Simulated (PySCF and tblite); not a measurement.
Results of a calculation; reference values are marked as such.
C₇H₇NO, numbered as in [N:1]#[C:2][CH2:3][C:4]1=[CH:5][CH2:6][CH:7]=[CH:8][O:9]1.

Level: B3LYP-D3(BJ)/def2-SVP (IEF-PCM, acetonitrile)//GFN2-xTB, thermal terms from GFN2-xTB, symmetry numbers and mirror pairs counted. Conformers within 2 kcal/mol (GFN2-xTB free energy) were kept, 9 at most. (PySCF 2.14, tblite 0.8.)

An NOE distance is ⟨r⁻⁶⟩^(−1/6) over all pairs of like atoms and, for the average, over conformers.

Torsions listed: C2–C3–C4–O9. The 6-ring runs over atoms 4–5–6–7–8–9. Of a mirror pair one member is shown.

```json
{"conformer": "1", "shape": "6-ring flat; 180°", "weight %": "91.2"}
{"conformer": "2", "shape": "6-ring flat; 95°", "weight %": "8.8"}
```

Task: Which H–H contacts under 3.5 Å would NOEs report (pairs on one atom left out) at 298.15 K?

Result: 
```csv
pair,in 1 (Å),in 2 (Å),average (Å)
H7 ··· H8,2.46,2.47,2.46
H5 ··· H6,2.57,2.57,2.57
H6 ··· H7,2.58,2.58,2.58
H3 ··· H5,3.51,2.84,3.39
```

Longer pairs under the limit may be missing.

The run behind this (16 atoms in its input) needed 2.9 min of wall time on one thread of AMD EPYC. The host was shared with other jobs.
